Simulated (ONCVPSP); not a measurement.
## PBEsol ONCV dataset for H, scalar-relativistic all-electron reference.

ONCVPSP 4.0.1 input, shortened (lines: element, Z, core and valence counts, functional; n l f; lmax; l rc ep ncon nbas qcut; lloc lpopt rc5 dvloc0; l nproj debl; icmod fcfact rcfact), PBEsol, scalar-relativistic:

```
  H 1.00    0    1  -116133      upf
    1    0    1.00
    1
    0    0.80    0.00    3    7    7.40
    1    0.75    0.20    4    7   11.40
    4    4    0.55    6.00
    0    2    3.30
    1    2    0.50
    0    0.00    0.00
```

All-electron outer shells of the reference configuration (PBEsol, scalar-relativistic, ld1.x):

```csv
shell,level (eV),outermost node (bohr),outermost maximum (bohr)
1s,-6.33,–,1.05
```

What the tests gave:

- Cutoffs needed: 20 Ha and 35 Ha (the cutoffs (Ha) at which the residual kinetic energy of the hardest occupied pseudo-wave falls to 1 and 0.1 mHa per electron)
- Ghost test: no bound ghost flagged; no localised positive-energy state flagged

Generation and tests took about 2.1 s on one core of a shared server CPU.
